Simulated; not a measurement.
`BO[SiH2]B` + `CC=N` → `BN=CC` + `BO[SiH3]`  (cleavage of the B–Si bond)

Calculated with an electronic-structure code (gas phase, PBE0-D4/def2-TZVP geometries, no zero-point term in ΔE). CCSD(T)/CBS is the MP2 limit (def2-TZVPP, def2-QZVPP) plus CCSD(T) − MP2 in def2-TZVPP, frozen cores. DFT in def2-TZVPP. HSE06 is defined as in plane-wave codes. One conformer a species, not always the lowest.

| level | ΔE (kJ/mol) | difference from CCSD(T)/CBS |
| --- | --- | --- |
| LDA (SPW92) | -176.2 | -32.6 |
| PBE-D4 | -156.8 | -13.2 |
| revPBE-D4 | -152.0 | -8.4 |
| r2SCAN-D4 | -157.3 | -13.7 |
| PBE0-D4 | -150.2 | -6.6 |
| r2SCANh-D4 | -155.5 | -11.9 |
| r2SCAN0-D4 | -152.9 | -9.3 |
| B2PLYP | -155.1 | -11.5 |
| PBE-QIDH | -147.9 | -4.3 |
| BLYP | -162.7 | -19.1 |
| r2SCAN0 | -152.9 | -9.3 |
| HSE06 | -151.1 | -7.5 |
| CAM-B3LYP | -158.1 | -14.5 |
| MP2/def2-TZVPP | -152.4 | -8.8 |
| SCS-MP2/def2-TZVPP | -147.8 | -4.2 |
| CCSD/CBS(def2) | -140.6 | 3.0 |
| CCSD(T)/CBS | -143.6 | 0 |

Question: What do rigid-rotor, harmonic-oscillator terms from PBE0-D4/def2-TZVP frequencies (298.15 K, 1 bar) make of the CCSD(T)/CBS value? (An estimate is asked.)

Answer: Computed: ΔZPE = -1.6 kJ/mol, ΔH = -146.4 kJ/mol, ΔS = -8 J/(mol·K), ΔG = -143.9 kJ/mol.

Largest T1 diagnostic among the species: 0.015.

From r2SCAN to r2SCAN0 (25 % exact exchange), in def2-TZVPP and without D4, ΔE moves by +4.4 kJ/mol. In def2-TZVPP, CCSD(T) changes the Hartree–Fock value by −7.9 kJ/mol (the triples alone add −3.0 kJ/mol) and MP2 changes it by −16.7 kJ/mol.

CCSD(T)/CBS has its own doubt, a few kJ/mol and more with outer-core shells, so smaller differences from it don't rank the levels.

Wall-clock times of runs on species here (8 to 10 atoms): revPBE-D4/def2-TZVPP single point (4 runs), 0.8 to 2.4 s each; r2SCAN0-D4/def2-TZVPP single point (4 runs), 1.8 to 5.5 s each; MP2/def2-QZVPP single point (4 runs), 4.2 to 24 s each; PBE0-D4/def2-TZVP vibrational analysis (4 runs), 25 s to 2.2 min each. They ran on 2 to 4 threads of Arm Neoverse V2 (where recorded). Some hosts were shared with other jobs. The program was a development build.
